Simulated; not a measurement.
## Ligand exchange: Cd(CH3)F + C2H10OSi2 → Cd(CH3)(OH) + C2H9FSi2

Gas-phase species: Cd(CH3)F, singlet; C2H10OSi2 `C[SiH2]C[SiH2]O`, singlet; Cd(CH3)(OH), singlet; C2H9FSi2 `C[SiH2]C[SiH2]F`, singlet. The partners trade F for OH: Cd–F and Si–OH bonds give way to Cd–OH and Si–F.

Shapes, held fixed at every level: PBE0-D4/def2-TZVP. Flexible molecules stand in one conformer, not always the lowest. Programs: an electronic-structure code. Electronic energies: no zero-point or thermal term.

```json
{"level": "HF/def2-TZVPP", "kind": "Hartree–Fock", "ΔE (kJ/mol)": "+0.1", "less CCSD(T)/def2-TZVPP": "+10.4"}
{"level": "PBE-D4/def2-TZVPP", "kind": "GGA", "ΔE (kJ/mol)": "-4.4", "less CCSD(T)/def2-TZVPP": "+5.9"}
{"level": "B3LYP-D4/def2-TZVPP", "kind": "global hybrid", "ΔE (kJ/mol)": "-4.9", "less CCSD(T)/def2-TZVPP": "+5.4"}
{"level": "wB97X-V/def2-TZVPP", "kind": "range-separated hybrid", "ΔE (kJ/mol)": "-3.8", "less CCSD(T)/def2-TZVPP": "+6.5"}
{"level": "B2PLYP/def2-TZVPP", "kind": "double hybrid", "ΔE (kJ/mol)": "-8.3", "less CCSD(T)/def2-TZVPP": "+2.0"}
{"level": "MP2/def2-TZVPP", "kind": "perturbation theory", "ΔE (kJ/mol)": "-14.0", "less CCSD(T)/def2-TZVPP": "-3.7"}
{"level": "CCSD(T)/def2-TZVPP", "kind": "coupled cluster or CI", "ΔE (kJ/mol)": "-10.3", "less CCSD(T)/def2-TZVPP": "0.0"}
```

The highest level, CCSD(T)/def2-TZVPP, gives ΔE = -10.3 kJ/mol; the levels span -14.0 to +0.1. They disagree on the sign: 1 of 7 are positive. The column of differences is taken from that level and isn't an error. No measured value is set beside it here. For atoms past krypton def2 sets carry core potentials with scalar relativity. Outer-core shells of Cd are correlated, in sets that cover them unevenly.

Timing: 21 timed runs behind this (inputs of 6 to 15 atoms) took 1.2 s to 15 min of wall time each (median 3.9 s), on 2 to 4 threads of various AMD EPYC and Arm Neoverse processors (where recorded), plus one NVIDIA H100 GPU for 5 of the runs. Some hosts and some GPUs were shared, so the times are rough. The program was a development build.
